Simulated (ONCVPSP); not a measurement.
## What the settings do to the ONCV potential of francium (Fr)

Base potential:

```
Element                 : francium
Generator               : ONCVPSP 4.0.1
Type                    : optimised norm-conserving Vanderbilt (ONCV)
Functional              : LDA (Perdew-Wang 92)
Relativity              : scalar-relativistic
Frozen core             : [Xe] 4f14 5d10
Valence charge          : 9
Reference configuration : 6s2 6p6 6d0.5 7s0.5
Partial waves           : 6s+7s: rc 2.30 bohr, ncon 4, nbas 8, qcut 4.1 1/bohr, 2 projectors; 6p: rc 2.35 bohr, ncon 5, nbas 9, qcut 3.9 1/bohr, 1 projector; 6d: rc 4.00 bohr, ncon 4, nbas 9, qcut 2 1/bohr, 2 projectors, debl 3.6 Ha
Local potential         : polynomial inside 2.10 bohr (lpopt 1, dvloc0 0 Ha)
Core correction         : none
```

Cutoffs, loose and tight: the cutoffs (Ha) at which the residual kinetic energy of the hardest occupied pseudo-wave falls to 1 and 0.1 mHa per electron. They do not see the model core or the augmentation charge, which bear on the density cutoff. Test errors are all-electron minus pseudo excitation energies from the reference, over the configurations 6s2 6p6 6d0 7s1; 6s2 6p6 6d0 7s0; 6s2 6p6 6d0 7s0.5; 6s2 6p5 6d0 7s1. A dash means not determined; rows that change the core or the reference have their own tests. The largest error is taken over the tests solved by every variant that gives reliable tests at all: 6s2 6p6 6d0 7s0; 6s2 6p6 6d0 7s0.5; 6s2 6p6 6d0 7s1.

| change | outcome | cutoff, loose | cutoff, tight | bound ghosts | GHOST(+) flags above zero | largest test error (meV) |
| --- | --- | --- | --- | --- | --- | --- |
| base | generated | 9.9 Ha | 41 Ha | none | s, d | +1.3 |
| s: nbas 9 | generated | 9.9 Ha | 41 Ha | none | d | +1.3 |
| p: ncon 4, nbas 8 | generated | 7.4 Ha | 30 Ha | none | s, d | +1.3 |
| local potential polynomial inside 2.20 bohr (lpopt 3, dvloc0 0 Ha) | generated | 9.9 Ha | 41 Ha | none | s, d | +1.3 |
| d: rc 4.66 | generated | 9.9 Ha | 41 Ha | none | s, d | +3.0 |
| functional LDA (Perdew-Zunger) | generated | 9.9 Ha | 41 Ha | none | s, d | +1.3 |
| reference 6s2 6p6 7s1; wave 6d: rc 4.00 bohr, ncon 4, nbas 9, qcut 2 1/bohr, 2 projectors, debl 3.6 Ha becomes d scattering state at 0.33 Ha: rc 4.00 bohr, ncon 4, nbas 9, qcut 2 1/bohr, 2 projectors, debl 3.6 Ha | generated, projector energies reset by the program | 9.9 Ha | 41 Ha | none | s, d | +6.3 |
| d: nproj 3 | generated | 9.9 Ha | 41 Ha | none | s, d | +1.3 |
| d: qcut 1.8 | generated | 9.9 Ha | 41 Ha | none | s, d | +1.5 |
| core correction polynomial model core, fcfact 0.35 | generated | 9.9 Ha | 41 Ha | none | s, d | +1.2 |
| all radii scaled by about 1.20 (s 2.76, p 2.82, d 4.82 bohr); local potential polynomial inside 2.52 bohr (lpopt 1, dvloc0 0 Ha) | generated | 6.0 Ha | 11 Ha | none | d | +3.6 |
| s: qcut 3.4; p: qcut 3.3; d: qcut 1.7 | generated | 24 Ha | 45 Ha | none | s, d | +1.6 |
| d: rc 4.12 | generated | 9.9 Ha | 41 Ha | none | s, d | +1.5 |

Time and hardware: 12 timed runs behind this needed 7.4 to 9 s of wall time each (median 7.7 s), on one thread (processor not recorded).
